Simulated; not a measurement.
Neutral rutherfordium inside a hard spherical wall (all orbitals vanish at R), configuration held at [Rn] 5f14 6d2 7s2 and not refilled when levels cross. Calculated with a radial shooting solver on a logarithmic mesh with Libxc functionals: scalar-relativistic Kohn-Sham, PBE, spin-unpolarised, spherical densities, finite nucleus; Fermi nuclear charge, rms radius 5.95 fm (estimated from 0.836 A^(1/3) + 0.57 fm). Eigenvalues in eV, with the zero of energy where the potential of the charges vanishes at infinity; a dash marks a level that is unbound or too diffuse for the functional's potential to be trusted. A positive occupied level is held by the wall or, in an anion where self-interaction has pushed it up, behind a barrier. The pressure on the wall is -dE/dV.

R (bohr)  E (hartree)  kinetic (hartree)    e(6p)    e(5f)   e(7s)   e(6d)  e(7p, empty)  e(7d, empty)  pressure (GPa)
free      -38460.8891          48102.520  -33.424  -17.513  -5.833  -2.150        -1.192             -               0
20        -38460.8891          48102.520  -33.424  -17.513  -5.833  -2.150        -1.191         0.730        < 0.0001
15        -38460.8891          48102.520  -33.421  -17.510  -5.831  -2.147        -1.179         1.217        0.000121
12        -38460.8889          48102.521  -33.396  -17.485  -5.815  -2.126        -1.114         1.984         0.00279
10        -38460.8879          48102.529  -33.307  -17.394  -5.753  -2.049        -0.926         3.124          0.0275
7         -38460.8637          48102.689  -32.388  -16.449  -5.038  -1.231         0.671         8.270            1.28
6         -38460.8150          48102.960  -31.319  -15.338  -4.036  -0.219         2.618        12.850            5.23
5         -38460.6642          48103.680  -29.276  -13.175  -1.592   1.928         7.075        21.720            24.0
3         -38457.7307          48116.238  -15.174    2.534  29.434  21.518        55.476        93.439            1360
2         -38438.0136          48194.105   35.725   49.771  163.77  94.242        227.35        302.26           31700

Time and hardware: 10 timed runs behind this needed 0.17 to 0.22 s of wall time each (median 0.2 s), on one thread (processor not recorded).
